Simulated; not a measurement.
```yaml
crystal:
  periodic: [false, false, false]
  atoms:
    - {symbol: In, position_ang: [1.907211, -0.993232, 0.141832]}
    - {symbol: In, position_ang: [-1.605382, 1.279316, 0.658946]}
    - {symbol: As, position_ang: [-0.301829, -0.286084, -0.800769]}
basis:
  gaussian: {orbitals: def2-TZVP, initial_orbitals: start.molden}
total_charge: 1
hamiltonian: {xc: pbe}
correlation: {method: rpa}
scf: {omitted_lower_state_checks: [starts]}
```

The file start.molden holds the orbitals of an earlier run on this structure, at another level or in another basis.

```sh
$ dft run in.yaml --threads 4 --pin off --events-out ev --progress --plain --max-ram 3916MiB
```

Output, abridged:

```
Functional definition: PBE
1308 factors; integrals over basis functions are off by at most 7.2e-4 eV
mean field evaluation 1: about -71173.8740 eV, gradient 9.4e0 eV
mean field evaluation 2: about -71173.9728 eV, gradient 1.2e-1 eV
mean field evaluation 4: about -71173.9684 eV, gradient 3.4e-4 eV
mean field evaluation 8: about -71173.9684 eV, gradient 2.1e-6 eV
mean field -71173.96839781 eV, -2615.5950951709 hartree, gradient 2.1e-6 eV, S^2 0.000000; 0 other end points of the search recorded, 0 dependent functions left out; unrestricted orbitals would lower it
mean field evaluation 16: about -71088.2327 eV, gradient 1.1e0 eV
17 core orbitals not correlated: weight in the atoms' cores, before any rotation towards them, 1.000 or more for the frozen orbitals, at most 0.000 for the correlated occupied ones
reference -71085.54753381 eV, -2612.3456883528 hartree; 20, 20 occupied and 111, 111 virtual orbitals, 1308 factors
Error: the energy between an occupied orbital and the lowest state that it is excited into in its spin channel is -0.2660 eV and must be positive: a state without a gap has no random-phase energy
```

Task: Can the result of this run be used?

Result: No. The run stopped with an error. The reference has no gap: an occupied orbital lies above an empty one, and the correlation energy can't be formed.

Timing: the run behind this (3 atoms in its input) lasted 2.9 s of wall time on 4 threads of Intel Xeon 6975P-C. The host was shared with other jobs. The program was a development build.
